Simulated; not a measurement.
Correlation energies of `BB(C)[SiH2]F` by basis set

```
atom   x (Å)   y (Å)   z (Å)
  B1   0.383   0.143   1.819
  B2   0.254   0.191   0.208
  C3   0.924   1.085  -0.888
 Si4  -1.098  -1.138  -0.509
  F5  -1.904  -1.952   0.619
  H6  -0.328   0.792   2.537
  H7   1.109  -0.641   2.367
  H8   1.937   1.407  -0.640
  H9   0.908   0.688  -1.906
 H10   0.311   2.000  -0.903
 H11  -2.109  -0.437  -1.351
 H12  -0.387  -2.139  -1.354
```

The species carries charge 0 and has multiplicity 1. The geometry is a stationary point of PBE0-D4/def2-TZVP. It is one conformer, not always the lowest. Frozen core, restricted reference. CBS rows extrapolate triple and quadruple zeta; past MP2 they add the triple-zeta difference.

```json
{"basis": "def2-TZVPP", "HF (Eh)": "-479.79059", "MP2 corr.": "-0.74331"}
{"basis": "def2-QZVPP", "HF (Eh)": "-479.80879", "MP2 corr.": "-0.80086"}
```

(1) Estimate the CCSD correlation energy and the (T) correction in each basis where they were run (hartree).

## Answers

(1) 
```csv
basis,CCSD corr.,(T)
def2-TZVPP,-0.80041,-0.02694
CBS(def2),-0.90059,as TZ
```

Wall times of runs on this molecule (12 atoms): PBE0-D4/def2-TZVPP single point, 2.7 s; MP2/def2-QZVPP single point, 21 s; PBE0-D4/def2-TZVP relaxation, 37 s. They ran on 4 threads of Arm Neoverse V1. The hosts were shared, so the times are rough. The program was a development build.
